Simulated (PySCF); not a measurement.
# Computed NMR parameters against published values

Geometry:
| atom | x (Å) | y (Å) | z (Å) |
| --- | --- | --- | --- |
| C1 | -1.631 | 0.624 | 0.674 |
| C2 | -0.837 | -0.665 | 0.543 |
| C3 | -0.025 | -0.772 | -0.742 |
| C4 | 1.010 | 0.322 | -0.921 |
| N5 | 1.993 | 0.302 | 0.207 |
| O6 | 2.071 | 1.291 | 0.900 |
| O7 | 2.638 | -0.711 | 0.353 |
| H8 | -2.283 | 0.777 | -0.191 |
| H9 | -0.979 | 1.496 | 0.764 |
| H10 | -2.262 | 0.603 | 1.564 |
| H11 | -0.170 | -0.778 | 1.405 |
| H12 | -1.518 | -1.520 | 0.581 |
| H13 | 0.481 | -1.738 | -0.786 |
| H14 | -0.692 | -0.718 | -1.609 |
| H15 | 0.581 | 1.321 | -0.927 |
| H16 | 1.599 | 0.161 | -1.824 |

PySCF 2.14 calculation with PBE0-D3(BJ)/def2-TZVP structure and shieldings: GIAO B97-2/pcSseg-2; in vacuum, non-relativistic Hamiltonian, a single conformation, averaged over atoms made equivalent by symmetry, fast rotation or ring inversion.

Reference values: measured (solution, not stated per compound (mostly CDCl3 or CCl4); Pretsch, Buehlmann, Badertscher, Structure Determination of Organic Compounds, 4th ed. (2009)).
| atoms | quantity | reference | computed | computed, scaled |
| --- | --- | --- | --- | --- |
| H15/H16 | δ ¹H | 4.47 | 4.35 | 4.22 |
| H13/H14 | δ ¹H | 2.07 | 2.01 | 2.03 |
| H11/H12 | δ ¹H | 1.50 | 1.40 | 1.46 |
| H8/H9/H10 | δ ¹H | 1.07 | 1.03 | 1.11 |

Computed shifts are σ(ref) − σ with the named reference compound (TMS for H and C) calculated as an isolated molecule at the same level. The measured values may be among those fitted. Shieldings were converted by linear fits to measured shifts (mostly CDCl3, TMS scale, for H and C): ¹H: δ = 29.81 − 0.938σ (rms 0.14 ppm, 293 shifts, 0.16 ppm with the 4 outliers that the fit left out). A few per cent of atoms miss by over 2 rms, more outside the fitted compound classes.

**Question.** How far are the unscaled ¹H shifts from the references?

**Answer.** Mean signed difference -0.08 ppm, mean absolute 0.08 ppm over 4 comparisons; the largest is -0.12 ppm at H15/H16 (hydrogen on an sp3 CH2 bonded to N).

The B97-2/pcSseg-2 NMR shielding run behind this (16 atoms in its input) took 68 s of wall time on one thread of Arm Neoverse V1, with a peak memory of 1.7 GiB. The host was shared, so the time is rough.
